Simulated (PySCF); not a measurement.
Match the calculated data to a structure.

All candidates are CH11GeNSi2.

- Triplet: lowest triplet excitation (Tamm–Dancoff): 5.49 eV [TDA PBE0/def2-SVPD]
- 13C NMR: chemical shifts (computed TMS as zero) by class: -8.4 (1 C) ppm [GIAO B97-2/pcSseg-1]
- UV, first state: lowest singlet excitation: 5.82 eV (213 nm, f = 0.007) [TDDFT PBE0/def2-SVPD]
- Rotational structure: rotational constants A, B, C: 2.864, 0.913, 0.761 GHz [PBE0-D3(BJ)/def2-SVP]
- 1H NMR: chemical shifts (computed TMS as zero) by class: 4.80 (2 H), 4.65 (3 H), 3.86 (3 H), -0.02 (2 H), -0.55 (1 H) ppm [GIAO B97-2/pcSseg-1]
- Valence photoelectron: vertical ionisation energy: 8.97 eV [ΔSCF PBE0/def2-SVPD]
- Dipole: 0.45 D [PBE0/def2-SVPD]
- NMR, other nuclei: isotropic shieldings of nuclei other than C and H, by class: 268 (1 N), 384 (1 Si), 425 (1 Si), 1468 (1 Ge) ppm [GIAO B97-2/pcSseg-1]
- UV, strongest line: among the 10 lowest singlet transitions: S3 at 6.86 eV (181 nm, f = 0.053) [TDDFT PBE0/def2-SVPD]
- XPS: Si2p3/2 106.5, Si2p3/2 106.6, C1s 289.7, N1s 403.9, Si1s 1846.2, Si1s 1846.5 eV [ΔSCF SCAN, pcX-2 on the ionised atom, pcseg-1 elsewhere, spin-free X2C, 2p3/2 from a spin–orbit splitting computed afterwards within the 2p shell]

Electronic properties: PySCF, gas phase, density fitting. Levels stand in brackets. One conformer (not necessarily the lowest) at the PBE0-D3(BJ)/def2-SVP geometry, without solvent, vibrations or thermal averaging. The calculation (core ionisation apart) is non-relativistic and has no spin–orbit coupling, an omission that weighs most on germanium. NMR classes are plain means over equivalent atoms (diastereotopic ones count apart unless rotation or inversion swaps them), as if these changed places fast.

Question: Which candidate is it?
A. `C[NH][GeH2][SiH2][SiH3]`
B. `[CH3][GeH2][N]([SiH3])[SiH3]`
C. `[SiH3]C[SiH2][NH][GeH3]`
D. `CN[Si@@H]([SiH3])[GeH3]`

Answer: C. It is `[SiH3]C[SiH2][NH][GeH3]`. Numbering: `[SiH3:1][CH2:2][SiH2:3][NH:4][GeH3:5]`. The one carbon: sp3 carbon bound to silicon [C2] (-8.4 ppm). Hydrogen classes from least to most shielded: 2 H on an SiH2 silicon, Si3 (4.80 ppm), 3 H on a germanium bonded to N and 3 H, Ge5 (4.65 ppm), 3 H on an SiH3 silicon, Si1 (3.86 ppm), 2 H on an sp3 carbon bound to silicon, C2 (-0.02 ppm, a mean of values up to 0.7 ppm apart in this geometry), 1 H on a silicon-bound nitrogen, N4 (-0.55 ppm). The other shieldings belong to: 268 ppm, silicon-bound nitrogen [N4]; 384 ppm, SiH2 silicon [Si3]; 425 ppm, SiH3 silicon [Si1]; 1468 ppm, germanium bonded to N and 3 H [Ge5]. The core levels belong to: Si2p3/2 106.5 eV, SiH3 silicon [Si1]; Si2p3/2 106.6 eV, SiH2 silicon [Si3]; C1s 289.7 eV, sp3 carbon bound to silicon [C2]; N1s 403.9 eV, silicon-bound nitrogen [N4]; Si1s 1846.2 eV, SiH3 silicon [Si1]; Si1s 1846.5 eV, SiH2 silicon [Si3]. No core level of Ge was computed. The first electron is taken from the HOMO, whose largest Löwdin shares are 0.54 on the silicon-bound nitrogen, 0.10 on the SiH2 silicon, 0.08 on the germanium bonded to N and 3 H and 0.07 on the sp3 carbon bound to silicon. The optimised geometry has point group C1 and is an asymmetric top. NMR values of atoms bound to Ge lack the spin–orbit term that these neighbours bring.

The others, at the same levels:
- `[CH3][GeH2][N]([SiH3])[SiH3]` fails: its computed core binding energies are Si2p3/2 106.9 (×2), C1s 290.4, N1s 403.5, Si1s 1846.8 (×2) eV, rotational constant A is 2.509 GHz (against 2.864 GHz) and smallest rotational constant is 0.968 GHz (against 0.761 GHz).
- `CN[Si@@H]([SiH3])[GeH3]` fails: its computed core binding energies are Si2p3/2 106.1, Si2p3/2 106.3, C1s 291.6, N1s 404.3, Si1s 1845.8, Si1s 1846.1 eV and rotational constant A is 2.054 GHz (against 2.864 GHz).
- `C[NH][GeH2][SiH2][SiH3]` fails: its computed core binding energies are Si2p3/2 106.1, Si2p3/2 106.3, C1s 291.4, N1s 404.1, Si1s 1845.8, Si1s 1846.0 eV, rotational constant A is 2.342 GHz (against 2.864 GHz) and smallest rotational constant is 0.933 GHz (against 0.761 GHz).

Each candidate is one conformer, not necessarily the lowest. Dipoles, sizes and rotational constants follow the conformer. The torsions of the flexible species, by atom-mapped SMILES:
- `[SiH3:1][CH2:2][SiH2:3][NH:4][GeH3:5]`: Si1–C2–Si3–N4 -39°, C2–Si3–N4–Ge5 -70°
- `[CH3:1][GeH2:2][N:3]([SiH3:4])[SiH3:5]`: C1–Ge2–N3–Si4 35°
- `[CH3:1][NH:2][Si@@H:3]([SiH3:4])[GeH3:5]`: C1–N2–Si3–Si4 68°
- `[CH3:1][NH:2][GeH2:3][SiH2:4][SiH3:5]`: C1–N2–Ge3–Si4 67°, N2–Ge3–Si4–Si5 34°

Cost: 10 timed runs behind this (inputs of 16 atoms) took 16 s to 3.4 min of wall time each (median 74 s), on one thread (processor not recorded). For example: B97-2/pcSseg-1 NMR shielding, 16 s; TDDFT PBE0/def2-SVPD, 51 s; PBE0-D3(BJ)/def2-SVP geometry optimisation (4 runs), 1.9 to 3.4 min each. Each time covers all that its run computed.
